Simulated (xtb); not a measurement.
C3H9SeSi, charge -1, singlet, at a GFN2-xTB geometry (a state made from the parent by changing its charge); GFN2-xTB (xtb).

xtb was given this input:
```
$ xtb mol.xyz --gfn 2 --chrg -1 --uhf 0 --json

# file mol.xyz
14

C     -0.77180922     1.32235238    -1.69682525
Si    -0.17134607    -0.17478338    -0.66996547
C      1.29729899    -0.92123172    -1.64069152
C     -1.57418854    -1.47085701    -0.76290977
Se     0.35722148     0.36438758     1.39674088
H     -1.02854891     1.03855189    -2.71440019
H     -1.64817593     1.76962183    -1.23853508
H     -0.00077427     2.08494746    -1.74212742
H      1.66046526    -1.81801787    -1.14877354
H      1.01906987    -1.18173069    -2.65884947
H      2.12079845    -0.21552517    -1.68457037
H     -1.82259483    -1.72564766    -1.79018422
H     -2.47090046    -1.09441245    -0.28093915
H     -1.28383199    -2.38157951    -0.24873466
```

The log (banner, timings and long lists left out):

```
   ID    Z sym.   atoms
    1    6 C      1, 3, 4
    2   14 Si     2
    3   34 Se     5
    4    1 H      6-14

           -------------------------------------------------
          |                Calculation Setup                |
           -------------------------------------------------

           -------------------------------------------------
          |                 G F N 2 - x T B                 |
           -------------------------------------------------

          ...................................................
          :                      SETUP                      :
          :.................................................:
          :  # basis functions                  41          :
          :  # atomic orbitals                  39          :
          :  # shells                           21          :
          :  # electrons                        32          :
          :  max. iterations                   250          :
          :  Hamiltonian                  GFN2-xTB          :
          :  restarted?                      false          :
          :  GBSA solvation                  false          :
          :  PC potential                    false          :
          :  electronic temp.          300.0000000     K    :
          :  accuracy                    1.0000000          :
          :  -> integral cutoff          0.2500000E+02      :
          :  -> integral neglect         0.1000000E-07      :
          :  -> SCF convergence          0.1000000E-05 Eh   :
          :  -> wf. convergence          0.1000000E-03 e    :
          :  Broyden damping             0.4000000          :
          :  net charge                         -1          :
          :  unpaired electrons                  0          :
          ...................................................

 iter      E             dE          RMSdq      gap      omega  full diag
   1    -16.2039466 -0.162039E+02  0.540E+00    5.98       0.0  T
   2    -16.3479080 -0.143961E+00  0.427E+00    5.27       1.0  T
   3    -16.3821215 -0.342135E-01  0.282E+00    5.63       1.0  T
   4    -16.3552232  0.268983E-01  0.265E+00    5.27       1.0  T
   5    -16.3835936 -0.283704E-01  0.116E+00    5.57       1.0  T
   6    -16.3842614 -0.667764E-03  0.254E-01    5.68       1.0  T
   7    -16.3844991 -0.237745E-03  0.602E-02    5.65       1.0  T
   8    -16.3845000 -0.889887E-06  0.400E-02    5.64       1.0  T
   9    -16.3845026 -0.255714E-05  0.741E-03    5.64       3.6  T
  10    -16.3845027 -0.140833E-06  0.317E-03    5.64       8.4  T
  11    -16.3845028 -0.733833E-07  0.130E-03    5.64      20.6  T
  12    -16.3845028 -0.100219E-07  0.262E-04    5.64     102.2  T
  13    -16.3845028 -0.349484E-09  0.774E-05    5.64     345.4  T

   *** convergence criteria satisfied after 13 iterations ***

         :::::::::::::::::::::::::::::::::::::::::::::::::::::
         ::                     SUMMARY                     ::
         :::::::::::::::::::::::::::::::::::::::::::::::::::::
         :: total energy             -16.185188425716 Eh    ::
         :: gradient norm              0.000029718685 Eh/a0 ::
         :: HOMO-LUMO gap              5.643196624463 eV    ::
         ::.................................................::
         :: SCC energy               -16.384465576469 Eh    ::
         :: -> isotropic ES            0.119035794954 Eh    ::
         :: -> anisotropic ES          0.012502155141 Eh    ::
         :: -> anisotropic XC          0.004677898554 Eh    ::
         :: -> dispersion             -0.010481877867 Eh    ::
         :: repulsion energy           0.199277150753 Eh    ::
         :: add. restraining           0.000000000000 Eh    ::
         :: total charge              -1.000000000000 e     ::
         :::::::::::::::::::::::::::::::::::::::::::::::::::::

           -------------------------------------------------
          |                Property Printout                |
[...]
        22                          0.1480037               4.0274
        23                          0.2074445               5.6449
        24                          0.2074445               5.6449
        25                          0.2840008               7.7281
        26                          0.2840008               7.7281
        27                          0.2960105               8.0549
       ...                                ...                  ...
        39                          1.2943814              35.2219
      -------------------------------------------------------------
                  HL-Gap            0.2073837 Eh            5.6432 eV
             Fermi-level           -0.0950151 Eh           -2.5855 eV

     #   Z          covCN         q      C6AA      α(0)
     1   6 C        3.648    -0.174    24.275     7.079
     2  14 Si       3.500     0.539    99.600    19.312
     3   6 C        3.648    -0.174    24.275     7.079
     4   6 C        3.648    -0.174    24.275     7.079
     5  34 Se       0.882    -0.950   259.950    28.256
     6   1 H        0.925    -0.018     3.397     2.882
     7   1 H        0.925    -0.002     3.090     2.749
     8   1 H        0.925    -0.002     3.090     2.749
     9   1 H        0.925    -0.002     3.090     2.749
    10   1 H        0.925    -0.018     3.397     2.882
    11   1 H        0.925    -0.002     3.090     2.749
    12   1 H        0.925    -0.018     3.397     2.882
    13   1 H        0.925    -0.002     3.090     2.749
    14   1 H        0.925    -0.002     3.090     2.749

 Mol. C6AA /au·bohr⁶  :       3208.248469
 Mol. C8AA /au·bohr⁸  :     125104.562426
 Mol. α(0) /au        :         93.946936

Wiberg/Mayer (AO) data.
largest (>0.10) Wiberg bond orders for each atom

 ---------------------------------------------------------------------------
     #   Z sym  total        # sym  WBO       # sym  WBO       # sym  WBO
 ---------------------------------------------------------------------------
     1   6 C    3.966 --     8 H    1.002     7 H    1.002     6 H    0.999
                             2 Si   0.840
     2  14 Si   3.753 --     5 Se   1.271     4 C    0.840     1 C    0.840
                             3 C    0.840
     3   6 C    3.966 --     9 H    1.002    11 H    1.002    10 H    0.999
                             2 Si   0.840
     4   6 C    3.966 --    14 H    1.002    13 H    1.002    12 H    0.999
                             2 Si   0.840
     5  34 Se   1.415 --     2 Si   1.271
     6   1 H    1.000 --     1 C    0.999
     7   1 H    1.000 --     1 C    1.002
     8   1 H    1.000 --     1 C    1.002
     9   1 H    1.000 --     3 C    1.002
    10   1 H    1.000 --     3 C    0.999
    11   1 H    1.000 --     3 C    1.002
    12   1 H    1.000 --     4 C    0.999
    13   1 H    1.000 --     4 C    1.002
    14   1 H    1.000 --     4 C    1.002
 ---------------------------------------------------------------------------

Topologies differ in total number of bonds
Writing topology from bond orders to xtbtopo.mol

molecular dipole:
                 x           y           z       tot (Debye)
 q only:       -0.401      -0.410      -1.570
   full:       -0.720      -0.734      -2.813       7.613
molecular quadrupole (traceless):
                xx          xy          yy          xz          yz          zz
 q only:        3.505      -0.749       3.475      -2.869      -2.927      -6.980
  q+dip:        4.887      -1.044       4.845      -4.000      -4.081      -9.732
   full:        5.053      -1.079       5.010      -4.137      -4.220     -10.063

           -------------------------------------------------
          | TOTAL ENERGY              -16.185188425716 Eh   |
          | GRADIENT NORM               0.000029718685 Eh/α |
          | HOMO-LUMO GAP               5.643196624463 eV   |
           -------------------------------------------------

normal termination of xtb
```
